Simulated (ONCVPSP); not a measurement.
## thorium (Th): ONCV pseudisation with LDA (Perdew-Wang 92), scalar-relativistic reference atom.

ONCVPSP 4.0.1 input, shortened (lines: element, Z, core and valence counts, functional; n l f; lmax; l rc ep ncon nbas qcut; lloc lpopt rc5 dvloc0; l nproj debl; icmod fcfact rcfact), LDA (Perdew-Wang 92), scalar-relativistic:

```
  Th 90.00   13    4  -001012      upf
    1    0    2.00
    2    0    2.00
    2    1    6.00
    3    0    2.00
    3    1    6.00
    3    2   10.00
    4    0    2.00
    4    1    6.00
    4    2   10.00
    4    3   14.00
    5    0    2.00
    5    1    6.00
    5    2   10.00
    6    0    2.00
    6    1    6.00
    6    2    2.00
    7    0    1.00
    3
    0    2.10    0.00    4    8    7.50
    1    2.65    0.00    4    8    4.10
    2    2.95    0.00    5    8    2.70
    3    2.45    0.06    3    6    4.90
    4    2    2.05    0.00
    0    2    1.30
    1    2    3.50
    2    2    0.30
    3    3    1.30
    2    0.50    0.65
```

(1) Does the generator finish with these settings?

## Answers

(1) No. ONCVPSP 4.0.1 stopped with "ERROR pspot: first pseudo wave function has node, program will stop": the optimised pseudo-wave of the first projector has a node, so the radial equation cannot be inverted for a potential. It happened in the s channel.

The ONCVPSP run behind this lasted 0.18 s of wall time on one thread (processor not recorded).
